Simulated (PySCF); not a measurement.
C₆H₄F₂.
SMILES with atom numbers: `[F:1][c:2]1[cH:3][cH:4][cH:5][c:6]([F:7])[cH:8]1` (hydrogens: H9 on C3; H10 on C4; H11 on C5; H12 on C8)

Structure optimised with GFN2-xTB, isolated species.

Question: List the bond lengths and angles at this level.

Answer: 
| bond | length (bohr) | order |
| --- | --- | --- |
| F1–C2, C6–F7 | 2.542 | single |
| C2–C3, C5–C6 | 2.615 | aromatic |
| C3–C4, C4–C5 | 2.616 | aromatic |
| C2–C8, C6–C8 | 2.614 | aromatic |
| C3–H9, C5–H11 | 2.037 | single |
| C4–H10 | 2.038 | single |
| C8–H12 | 2.036 | single |

Bonds in one row agree within 0.02 bohr and their mean is given. Orders are formal, as drawn. A selection of angles:
| angle | degrees |
| --- | --- |
| F1–C2–C3 | 119.2 |
| F1–C2–C8 | 118.6 |
| C3–C2–C8 | 122.2 |
| C2–C3–C4 | 118.8 |
| C3–C4–C5 | 120.7 |
| C2–C8–C6 | 117.3 |

All 6 C–C bonds measure 1.383 to 1.384 Å. The 6-membered ring C2–C3–C4–C5–C6–C8 has internal angles of 117.3° to 122.2°; it is planar, 0.00 Å rms from its mean plane, widest ring torsion 0°. The 8 heavy atoms lie in one plane (0.000 Å rms).

Point group: C2v (tolerance 0.08 Å). Stationary, but not proved a minimum.

All values are computed, not measured.

Run time: the TDDFT PBE0/def2-SVPD run behind this (12 atoms in its input) needed 44 s of wall time on one thread (processor not recorded).
